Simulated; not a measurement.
Results of a calculation; reference values are marked as such.
The bohrium ion Bh2.25+, 104.75 electrons, occupied as [Rn] 5f14 6d3.25 7s1.5 (fractional occupations, a model configuration). Level of theory: Dirac Kohn-Sham, PBE, spin-unpolarised, spherical densities, point nucleus; open shells are shared between the two j in proportion to 2j + 1 (a radial shooting solver on a logarithmic mesh with Libxc functionals).

Radial electron density D(r) = 4 pi r^2 rho(r):

r (bohr)  D(r) (e/bohr)
0.001885          104.7
0.002555          132.3
0.003491          159.6
0.004769          179.8
0.006463          185.9
0.00883           176.5
0.01206           160.8
0.01635           159.4
0.02234           184.8
0.03051           213.0
0.04135           203.1
0.0565            176.9
0.07657           198.3
0.1046            211.8
0.1429            157.2
0.1937            156.0
0.2646            152.6
0.3615            81.02
0.4899            64.58
0.6693            55.55
0.9143            31.90
1.239             16.45
1.693             7.048
2.294             2.864
3.134            0.8887
4.282            0.1303
5.803          0.006354

D(r) has 5 maxima, at r = 0.00626, 0.0331, 0.0950, 0.227, 0.522 bohr, and minima at 0.0144, 0.0583, 0.165, 0.456 bohr, inside which lie 2.19, 10.62, 30.31, 63.68 electrons.

Run time: the run behind this took 0.18 s of wall time on one thread (processor not recorded).
